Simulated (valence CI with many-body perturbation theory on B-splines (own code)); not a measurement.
## E1 line list for Bk⁹²⁺

Level of theory: valence CI with perturbative core correlation (CI+MBPT): three valence electrons over a frozen Dirac-Fock core [He], radial functions for each j: 11 s, 11 p, 9 d, 7 f, 5 g, 2 h, 1 i, with the one-electron correlation potential Σ1, the two-electron term Σ2, the three-electron term Σ3, Breit, model QED; selected CI, second order for the rest (own B-spline code, finite nucleus).

The last digits are not significant, and no measured levels were compared; by estimate large intervals hold to a few tenths of a per cent, small ones and those within an open d or f shell to about a per cent.

Lines 1 to 50 of 238 in falling wavelength, among levels below 233220 × 10³ cm⁻¹, chosen from the strongest by gf and those to the six lowest levels. Wavelengths and rates use the calculated energies. Electric multipoles are in the length gauge, E1 and E2 with the static RPA response of the core. Weak lines are less certain than strong ones. Lines between different terms over intervals too small for the method are left out, as are lines whose strength nearly cancels. The highest levels of a list are the least certain.

Levels are named by their leading jj configuration (3d3/2^4 stands for four electrons in 3d with j = 3/2), which in mixed levels can hold well under half, so a name can repeat and another be missing. Letters in brackets count levels of one name in rising energy.

| λ vac (nm) | Upper | Lower | A (s⁻¹) | S (a.u.) |
| --- | --- | --- | --- | --- |
| 6.538 | (2s^2 4d5/2) J=5/2 | (2s^2 4p3/2) J=3/2 | 1.35e+11 | 1.11e-01 |
| 3.460 | (2s 2p1/2 2p3/2) J=5/2 | (2s^2 2p3/2) J=3/2 | 1.53e+10 | 1.87e-03 |
| 2.807 | (2p1/2 2p3/2 3d5/2) J=7/2 | (2p1/2 2p3/2 3p3/2) J=5/2 [a] | 3.79e+11 | 3.31e-02 |
| 2.792 | (2s 2p1/2 3d5/2) J=7/2 | (2s 2p1/2 3p3/2) J=5/2 | 3.80e+11 | 3.27e-02 |
| 2.789 | (2s 2p3/2 3d5/2) J=7/2 [a] | (2s 2p3/2 3p3/2) J=5/2 [a] | 3.23e+11 | 2.77e-02 |
| 2.786 | (2s 2p3/2 3d5/2) J=9/2 | (2s 2p3/2 3p3/2) J=7/2 | 4.08e+11 | 4.36e-02 |
| 2.773 | (2s 2p3/2 3d5/2) J=7/2 [b] | (2s 2p3/2 3p3/2) J=5/2 [b] | 4.13e+11 | 3.48e-02 |
| 2.744 | (2s^2 3d5/2) J=5/2 | (2s^2 3p3/2) J=3/2 | 4.47e+11 | 2.73e-02 |
| 2.175 | (2p1/2^2 2p3/2) J=3/2 | (2s 2p1/2 2p3/2) J=5/2 | 1.41e+11 | 2.87e-03 |
| 1.842 | (2s 2p1/2 4d3/2) J=3/2 [b] | (2s 2p1/2 4p1/2) J=1/2 [b] | 2.63e+12 | 3.25e-02 |
| 1.833 | (2s 2p1/2 4d3/2) J=1/2 | (2s 2p1/2 4p1/2) J=1/2 [b] | 4.17e+12 | 2.53e-02 |
| 1.815 | (2s^2 4d3/2) J=3/2 | (2s^2 4p1/2) J=1/2 | 5.05e+12 | 5.96e-02 |
| 1.813 | (2s 2p1/2 4d3/2) J=3/2 [a] | (2s 2p1/2 4p1/2) J=1/2 [a] | 4.30e+12 | 5.06e-02 |
| 1.809 | (2s 2p1/2 4d3/2) J=5/2 | (2s 2p1/2 4p1/2) J=3/2 | 5.04e+12 | 8.85e-02 |
| 1.791 | (2s 2p1/2 4d3/2) J=3/2 [b] | (2s 2p1/2 4p1/2) J=3/2 | 2.33e+12 | 2.65e-02 |
| 1.779 | (2s 2p1/2 4p3/2) J=3/2 [b] | (2s 2p1/2 4s) J=1/2 [b] | 3.43e+12 | 3.81e-02 |
| 1.775 | (2s 2p1/2 4p3/2) J=1/2 | (2s 2p1/2 4s) J=1/2 [b] | 5.48e+12 | 3.03e-02 |
| 1.757 | (2s 2p1/2 4p3/2) J=3/2 [a] | (2s 2p1/2 4s) J=1/2 [a] | 6.31e+12 | 6.75e-02 |
| 1.754 | (2s^2 4p3/2) J=3/2 | (2s^2 4s) J=1/2 | 6.44e+12 | 6.86e-02 |
| 1.751 | (2s 2p1/2 4p3/2) J=5/2 | (2s 2p1/2 4s) J=3/2 | 6.40e+12 | 1.02e-01 |
| 1.748 | (2s 2p1/2 4p3/2) J=3/2 [b] | (2s 2p1/2 4s) J=3/2 | 2.91e+12 | 3.07e-02 |
| 0.7766 | (2p1/2 2p3/2 3d3/2) J=5/2 [b] | (2p1/2 2p3/2 3p1/2) J=3/2 [b] | 9.38e+12 | 1.30e-02 |
| 0.7747 | (2s 2p1/2 3d3/2) J=3/2 [b] | (2s 2p1/2 3p1/2) J=1/2 [b] | 8.77e+12 | 8.04e-03 |
| 0.7730 | (2p1/2 2p3/2 3d3/2) J=3/2 [b] | (2p1/2 2p3/2 3p1/2) J=3/2 [b] | 9.41e+12 | 8.58e-03 |
| 0.7566 | (2s 2p3/2 3d3/2) J=5/2 [a] | (2s 2p3/2 3p1/2) J=3/2 [a] | 7.54e+12 | 9.67e-03 |
| 0.7553 | (2s 2p3/2 3d3/2) J=5/2 [a] | (2s 2p3/2 3p1/2) J=5/2 | 8.66e+12 | 1.11e-02 |
| 0.7537 | (2s 2p3/2 3d3/2) J=3/2 [b] | (2s 2p3/2 3p1/2) J=1/2 | 8.87e+12 | 7.49e-03 |
| 0.7533 | (2s 2p3/2 3d3/2) J=5/2 [b] | (2s 2p3/2 3p1/2) J=3/2 [b] | 1.63e+13 | 2.06e-02 |
| 0.7519 | (2s 2p3/2 3d3/2) J=3/2 [a] | (2s 2p3/2 3p1/2) J=3/2 [a] | 1.31e+13 | 1.10e-02 |
| 0.7519 | (2s^2 3d3/2) J=3/2 | (2s^2 3p1/2) J=1/2 | 1.59e+13 | 1.34e-02 |
| 0.7509 | (2p1/2^2 3d3/2) J=3/2 | (2p1/2^2 3p1/2) J=1/2 | 1.65e+13 | 1.38e-02 |
| 0.7508 | (2s 2p3/2 3d3/2) J=7/2 | (2s 2p3/2 3p1/2) J=5/2 | 1.63e+13 | 2.72e-02 |
| 0.7487 | (2p1/2 2p3/2 3d3/2) J=5/2 [a] | (2p1/2 2p3/2 3p1/2) J=3/2 [a] | 1.28e+13 | 1.59e-02 |
| 0.7486 | (2p1/2 2p3/2 3p3/2) J=3/2 [a] | (2p1/2 2p3/2 3s) J=3/2 [b] | 1.17e+13 | 9.68e-03 |
| 0.7481 | (2s 2p1/2 3d3/2) J=3/2 [a] | (2s 2p1/2 3p1/2) J=1/2 [a] | 1.58e+13 | 1.31e-02 |
| 0.7463 | (2p1/2 2p3/2 3d3/2) J=7/2 | (2p1/2 2p3/2 3p1/2) J=5/2 | 1.67e+13 | 2.74e-02 |
| 0.7462 | (2s 2p1/2 3d3/2) J=5/2 | (2s 2p1/2 3p1/2) J=3/2 | 1.65e+13 | 2.04e-02 |
| 0.7454 | (2p1/2 2p3/2 3d3/2) J=3/2 [a] | (2p1/2 2p3/2 3p1/2) J=1/2 | 9.32e+12 | 7.62e-03 |
| 0.7435 | (2s 2p3/2 3p3/2) J=3/2 [a] | (2s 2p3/2 3s) J=3/2 [a] | 1.92e+13 | 1.56e-02 |
| 0.7433 | (2s 2p1/2 3p3/2) J=3/2 [b] | (2s 2p1/2 3s) J=1/2 [b] | 1.29e+13 | 1.05e-02 |
| 0.7421 | (2p1/2 2p3/2 3p3/2) J=7/2 | (2p1/2 2p3/2 3s) J=5/2 | 2.26e+13 | 3.64e-02 |
| 0.7415 | (2s 2p1/2 3p3/2) J=1/2 | (2s 2p1/2 3s) J=1/2 [b] | 1.97e+13 | 7.93e-03 |
| 0.7409 | (2s 2p1/2 3d5/2) J=3/2 | (2p1/2^2 3s) J=1/2 | 1.08e+13 | 8.65e-03 |
| 0.7394 | (2p1/2 2p3/2 3p3/2) J=5/2 [a] | (2p1/2 2p3/2 3s) J=3/2 [a] | 2.39e+13 | 2.86e-02 |
| 0.7384 | (2s 2p3/2 3p3/2) J=5/2 [b] | (2s 2p3/2 3s) J=3/2 [b] | 2.30e+13 | 2.74e-02 |
| 0.7321 | (2s 2p3/2 3p3/2) J=7/2 | (2s 2p3/2 3s) J=5/2 | 2.56e+13 | 3.97e-02 |
| 0.7316 | (2s 2p3/2 3p3/2) J=5/2 [a] | (2s 2p3/2 3s) J=3/2 [a] | 1.08e+13 | 1.25e-02 |
| 0.7287 | (2s 2p3/2 3p3/2) J=1/2 [a] | (2s 2p3/2 3s) J=3/2 [a] | 1.88e+13 | 7.18e-03 |
| 0.7261 | (2s 2p3/2 3p3/2) J=3/2 [b] | (2s 2p3/2 3s) J=3/2 [b] | 1.18e+13 | 8.95e-03 |
| 0.7250 | (2s 2p1/2 3p3/2) J=3/2 [a] | (2s 2p1/2 3s) J=1/2 [a] | 2.42e+13 | 1.82e-02 |

Time and hardware: the calculation behind this took 1.9 min of wall time on one thread of Arm Neoverse V2. The host was shared, so the time is rough.
